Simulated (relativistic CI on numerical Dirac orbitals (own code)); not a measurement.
## Bk LXXVI: q coefficients and field-shift factors

Method of calculation: Dirac-Coulomb-Breit CI, orbitals from a KLI potential per configuration, derivatives by finite differences, unscaled Slater integrals, QED left out (own radial code, finite nucleus).

CI space (outside the closed core [Ne] 3s2): 3p6.3d4, 3p5.3d5, 3p4.3d6, 3p6.3d3.4p, 3p6.3d2.4s2, 3p6.3d2.4s.4p. Levels of other configurations are missing.

With x = (α/α₀)² − 1 an excitation energy changes as ω = ω₀ + qx; K = 2q/ω₀ is the relative enhancement. Terms are leading LS components, so labels can repeat. The field-shift factor is F = δν/δ⟨r²⟩ for the transition from the lowest level.

Lowest level 3p6.3d4 3P_0.

| Level | ω₀ (cm⁻¹) | q (cm⁻¹) | K | F (GHz/fm²) |
| --- | --- | --- | --- | --- |
| 3p6.3d4 5D_1 | 1987930 | 2.162e+06 | 2.17 | 204 |
| 3p6.3d4 1G_4 | 2109125 | 2.125e+06 | 2.02 | 206 |
| 3p6.3d4 1D_2 | 2173447 | 2.159e+06 | 1.99 | 208 |
| 3p6.3d4 3F_3 | 2207179 | 2.155e+06 | 1.95 | 209 |
| 3p6.3d4 5D_2 | 4064647 | 4.315e+06 | 2.12 | 409 |
| 3p6.3d4 5D_0 | 4077688 | 4.332e+06 | 2.12 | 411 |
| 3p6.3d4 3H_4 | 4096896 | 4.299e+06 | 2.1 | 410 |
| 3p6.3d4 5D_3 | 4130240 | 4.316e+06 | 2.09 | 411 |
| 3p6.3d4 3H_5 | 4148940 | 4.276e+06 | 2.06 | 411 |
| 3p6.3d4 1I_6 | 4171210 | 4.253e+06 | 2.04 | 411 |
| 3p6.3d4 3D_1 | 4242726 | 4.328e+06 | 2.04 | 414 |
| 3p6.3d4 3F_3 | 4252589 | 4.297e+06 | 2.02 | 413 |
| 3p6.3d4 3G_4 | 4260469 | 4.287e+06 | 2.01 | 414 |
| 3p6.3d4 3F_2 | 4291987 | 4.307e+06 | 2.01 | 414 |
| 3p6.3d4 3F_2 | 4440826 | 4.328e+06 | 1.95 | 419 |
| 3p6.3d4 3F_4 | 4501376 | 4.317e+06 | 1.92 | 419 |
| 3p6.3d4 1D_2 | 4673851 | 4.351e+06 | 1.86 | 424 |
| 3p6.3d4 1S_0 | 4890946 | 4.387e+06 | 1.79 | 431 |
| 3p5.3d5 3F°_4 | 5590015 | 2.495e+06 | 0.893 | 390 |
| 3p5.3d5 3P°_2 | 5662375 | 2.504e+06 | 0.884 | 389 |
| 3p5.3d5 3D°_3 | 5776816 | 2.515e+06 | 0.871 | 393 |
| 3p5.3d5 3D°_1 | 6126036 | 2.526e+06 | 0.825 | 402 |
| 3p6.3d4 5D_4 | 6184107 | 6.473e+06 | 2.09 | 617 |

At this charge energies of transitions that change n are usually good to better than 1 %, and those within a shell (Δn = 0) to a few per cent.
